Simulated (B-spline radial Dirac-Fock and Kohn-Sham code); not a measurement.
Method: Dirac-Fock ΔSCF + Breit + QED. Computed with a radial finite-basis atomic code. Electron correlation is not included.

Q: Identify the element and charge state from the binding energies below (tabulated ground configuration; the least bound level is included).

```
level  binding energy (eV)
   1s             111256.9
   2s              24225.0
2p3/2              20244.5
   3s               8998.3
3p1/2               8682.3
3p3/2               7875.5
   3d               7332.1
```

A: Ac⁶⁴⁺: Z = 89 with 25 electrons, [Ar] 3d7. The hydrogen-like estimate √(E/Ry) = 90.4 for the K level lies 1.4 above Z (screening lowers it, relativity raises it); the outermost level, at 7332.1 eV, fixes the charge.

Q: Identify the element and charge state from the binding energies below (tabulated ground configuration; the least bound level is included).

```csv
level,binding energy (eV)
K,114391.1
L1,27030.7
L2,26353.5
L3,23043.1
M1,11026.9
```

A: Ac⁷⁷⁺: Z = 89 with 12 electrons, [Ne] 3s2. The hydrogen-like estimate √(E/Ry) = 91.7 for the K level lies 2.7 above Z (screening lowers it, relativity raises it); the outermost level, at 11026.9 eV, fixes the charge.
